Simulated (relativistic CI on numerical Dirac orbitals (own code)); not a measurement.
One change at a time: Fl104+

Base calculation: Dirac-Coulomb-Breit CI, KLI orbitals optimised for each configuration, QED by a radiative potential, unscaled Slater integrals.

Configurations in the expansion (outside the closed core 1s2): 2s2 2p6, 2s2 2p5 3s, 2s2 2p5 3p, 2s2 2p5 3d, 2s 2p6 3s, 2s2 2p5 4s, 2s2 2p5 4p, 2s2 2p4 3s2, 2s 2p6 3p, 2s2 2p5 4d, 2s2 2p5 4f, 2s 2p6 3d, 2s2 2p4 3s 3p, 2s2 2p4 3s 3d, 2s2 2p4 3p2, 2s2 2p4 3p 3d. Levels of other configurations are missing.

Variants: (1) Breit term removed. Shifts of the energy above 2s2 2p6 1S_0, in eV, for the lowest level and the first level of each name with at least 55 % of one term (blank where a level changes its place among those of its configuration and J or its character, or is not in the variant):

```csv
Level,Base,Δ(1)
2s2 2p6 1S_0,0.0,0.0
2s2 2p5 3s 3P°_2,18730.4,+67.0
2s2 2p5 3s 1P°_1,18748.2,+65.5
2s2 2p5 3p 3D_3,22467.0,+79.5
2s2 2p5 3p 1P_1,22469.9,+76.5
2s2 2p5 3p 3P_2,22494.0,+71.7
2s2 2p5 3p 1S_0,22604.9,+63.8
2s2 2p5 3d 3P°_0,22746.9,+62.6
2s2 2p5 3d 3P°_1,22759.6,+76.3
2s2 2p5 3d 3F°_4,23369.9,+95.6
2s2 2p5 3d 3D°_3,23402.5,+87.8
2s2 2p5 3d 1P°_1,23445.5,+92.2
2s2 2p5 4s 3P°_2,28917.0,+85.1
2s2 2p5 4s 1P°_1,28922.7,+84.3
```

At this charge energies of transitions that change n are usually good to better than 1 %, and those within a shell (Δn = 0) to a few per cent.

Ionisation energy from the two ground configurations alone: base 40447.4 eV; Breit term removed 40547.7 eV.

LS names give the leading component of a level, which can be under half, so a name can repeat, a term be missing and a line seem to break the LS rules.

Of two timed runs behind this, the shorter took 0.26 s of wall time and the longer 0.68 s, on one thread (processor not recorded).
